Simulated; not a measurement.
Xe43+, 11 electrons, occupied as [He] 2s1.5 2p6 3s1 3d0.5 (fractional occupations, a model configuration).

All-electron calculation, scalar-relativistic Kohn-Sham, PBE, spin-unpolarised, spherical densities, finite nucleus; Fermi nuclear charge, rms radius 4.7859 fm. Program: a radial shooting solver on a logarithmic mesh with Libxc functionals.

Energy parts (eV):
| part | energy |
|---|---|
| total | -152203.747 |
| kinetic | 161842.621 |
| electron-nucleus | -327288.479 |
| Hartree | 15782.088 |
| exchange-correlation | -2539.977 |

Orbitals (lengths in bohr, moments of r in powers of bohr; r(max) is where P^2 peaks):
1s: occ. 2; eigenvalue (eV) -37334.56; <r^4> 2.420e-06; r(max) 0.01715
2s: occ. 1.5; eigenvalue (eV) -8101.008; <r^4> 0.0003714; r(max) 0.09595
2p: occ. 6; eigenvalue (eV) -7589.888; <r^4> 0.0002623; r(max) 0.07677
3s: occ. 1; eigenvalue (eV) -3309.500; <r^4> 0.009829; r(max) 0.2559
3p: occ. 0; eigenvalue (eV) -3152.442; <r^4> 0.009102; r(max) 0.2455
3d: occ. 0.5; eigenvalue (eV) -2985.686; <r^4> 0.005787; r(max) 0.1934
4s: occ. 0; eigenvalue (eV) -1784.674; <r^4> 0.1035; r(max) 0.5018

The highest occupied level is 3d at -2985.7 eV. The configuration is held as typed, so some empty levels lie below it. The density falls to 0.001 e/bohr^3 at r = 0.69 bohr.

Time and hardware: the run behind this took 0.08 s (wall time) on one thread (processor not recorded).
